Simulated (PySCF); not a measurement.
Two-component Hartree-Fock for Mt⁶⁹⁺ (meitnerium, charge +69)

Start: [Kr] 4d4; 4d3/2 filled at m_j = -3/2, -1/2, +1/2, +3/2. Calculated with PySCF 2.14 in an uncontracted even-tempered set (15 s from 14 bohr⁻², ratio 2.8; 14 p from 18 bohr⁻², ratio 2.8; 9 d from 18 bohr⁻², ratio 2.8; 3 f from 68 bohr⁻², ratio 3): generalised Hartree-Fock with the X2C-1e Hamiltonian and a Gaussian nucleus; one run each with spin-orbit coupling (SO) switched off, then screened by Boettger's factors.

```json
{"spinor shell": "1s1/2", "electrons": "2", "ε, spin-free (eV)": "-183076.9", "ε, screened SO (eV)": "-182807.6", "weight of nominal j (screened SO)": "1.000", "rms radius, screened SO (bohr)": "0.0114"}
{"spinor shell": "2s1/2", "electrons": "2", "ε, spin-free (eV)": "-40450.7", "ε, screened SO (eV)": "-40356.2", "weight of nominal j (screened SO)": "1.000", "rms radius, screened SO (bohr)": "0.0467"}
{"spinor shell": "2p1/2", "electrons": "2", "ε, spin-free (eV)": "-32177.2", "ε, screened SO (eV)": "-39306.7", "weight of nominal j (screened SO)": "1.000", "rms radius, screened SO (bohr)": "0.0383"}
{"spinor shell": "2p3/2", "electrons": "4", "ε, spin-free (eV)": "-32177.2", "ε, screened SO (eV)": "-30024.5", "weight of nominal j (screened SO)": "1.000", "rms radius, screened SO (bohr)": "0.0503"}
{"spinor shell": "3s1/2", "electrons": "2", "ε, spin-free (eV)": "-13918.9", "ε, screened SO (eV)": "-13882.7", "weight of nominal j (screened SO)": "1.000", "rms radius, screened SO (bohr)": "0.120"}
{"spinor shell": "3p1/2", "electrons": "2", "ε, spin-free (eV)": "-11652.2", "ε, screened SO (eV)": "-13406.8", "weight of nominal j (screened SO)": "1.000", "rms radius, screened SO (bohr)": "0.112"}
{"spinor shell": "3p3/2", "electrons": "4", "ε, spin-free (eV)": "-11652.2", "ε, screened SO (eV)": "-11087.4", "weight of nominal j (screened SO)": "1.000", "rms radius, screened SO (bohr)": "0.135"}
{"spinor shell": "3d3/2", "electrons": "4", "ε, spin-free (eV)": "-10163.8", "ε, screened SO (eV)": "-10404.4", "weight of nominal j (screened SO)": "1.000", "rms radius, screened SO (bohr)": "0.115"}
{"spinor shell": "3d5/2", "electrons": "6", "ε, spin-free (eV)": "-10163.8", "ε, screened SO (eV)": "-9975.3", "weight of nominal j (screened SO)": "1.000", "rms radius, screened SO (bohr)": "0.121"}
{"spinor shell": "4s1/2", "electrons": "2", "ε, spin-free (eV)": "-6461.7", "ε, screened SO (eV)": "-6447.7", "weight of nominal j (screened SO)": "1.000", "rms radius, screened SO (bohr)": "0.250"}
{"spinor shell": "4p1/2", "electrons": "2", "ε, spin-free (eV)": "-5649.4", "ε, screened SO (eV)": "-6255.8", "weight of nominal j (screened SO)": "1.000", "rms radius, screened SO (bohr)": "0.243"}
{"spinor shell": "4d3/2", "electrons": "4", "ε, spin-free (eV)": "-5089.5", "ε, screened SO (eV)": "-5161.4", "weight of nominal j (screened SO)": "1.000", "rms radius, screened SO (bohr)": "0.262"}
```

Task: Where does 4p3/2 lie, and what is the 4p spin-orbit splitting (screened SO)?

Result: At -5448.3 eV, 807.52 eV above 4p1/2.

```tsv
quantity	spin-free	screened SO
E (hartree)	-39385.37360	-39694.72610
M_J	0	0
⟨J²⟩	4.000	0.000
⟨L²⟩	6.000	2.913
⟨S²⟩	6.000	2.913
```

Breit and QED terms are absent; they matter most for the inner s and p1/2 levels.

Densities and radii are taken from the X2C orbitals without a picture-change correction, which distorts them close to the nucleus.

Without spin-orbit coupling the j labels of p, d and f shells carry no meaning; the spin-free column gives the mean over the occupied spinors of each nl shell, and its ⟨J²⟩ belongs to a mixture of degenerate components.

Run times: of two timed runs behind this, the shorter needed 8.4 s of wall time and the longer 17 s, on one thread of Arm Neoverse V1. The hosts were shared, so the times are rough. Work shared with other runs, such as the integrals, isn't counted.
